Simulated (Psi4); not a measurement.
C5H5In, charge -1, doublet, at the geometry of the source list (a state made from the parent by changing its charge; the spin is typed, not shown lowest) (core potentials on In) (a gas-phase anion, which may not be bound at this level). Base run: HF/def2-SVP (Psi4).

Geometry (Å):
```xyz
11

In     1.5018     0.1517    -1.5464
C      0.3699    -1.0409     0.4835
C     -0.6382    -0.9011    -0.4839
C     -0.9192     0.4690    -0.6232
C     -0.0839     1.1748     0.2572
C      0.7138     0.2412     0.9412
H      0.7270    -1.9745     0.8930
H     -1.1907    -1.7074    -0.9441
H     -1.7236     0.8911    -1.2075
H     -0.1352     2.2331     0.4667
H      1.3782     0.4631     1.7637
```
Charge -1, spin multiplicity 2.
Orbitals are unrestricted.
All else is at Psi4's defaults (density fitting).
Base energy -381.26575 Eh.

Each row names what was changed in the base input (with any setting that the change needs).

| change | ΔE vs base (mEh) | SCF cycles | basis functions | outcome |
|---|---|---|---|---|
| base | 0.000 | 15 | 121 | converged |
| scf_type = direct | -0.124 | 17 | 121 | converged |
| damping_percentage = 20 | 0.003 | 26 | 121 | converged |
| scf_type = out_of_core | -0.124 | 15 | 121 | converged |
| puream = false | -16.140 | 15 | 128 | converged |
| guess = gwh | -0.033 | 18 | 121 | converged |
| diis_max_vecs = 3 | 0.000 | 18 | 121 | converged |
| basis_guess = sto-3g | - | - | 121 | stopped with an error |
| diis_max_vecs = 15 | 0.000 | 15 | 121 | converged |
| d_convergence = 1e-8 | - | - | 121 | not converged |
| d_convergence = 1e-10 | - | - | 121 | not converged |
| guess = core | -0.071 | 17 | 121 | converged |
| puream = true | 0.000 | 15 | 121 | converged |

Open shells are given as the SCF converged; they aren't shown to be the lowest states, and a large step between rows can be another state.

A gas-phase anion may not be bound at this level; its values then depend on the basis.

- basis_guess = sto-3g: ended with `psi4.driver.p4util.exceptions.ValidationError: Projecting from basis (STO-3G) with (0) ECP electrons to basis (DEF2-SVP) with (28) ECP electrons will be a disaster. Select a compatible cast-up basis with 'set guess_basis YOUR_BASIS_HERE'.`
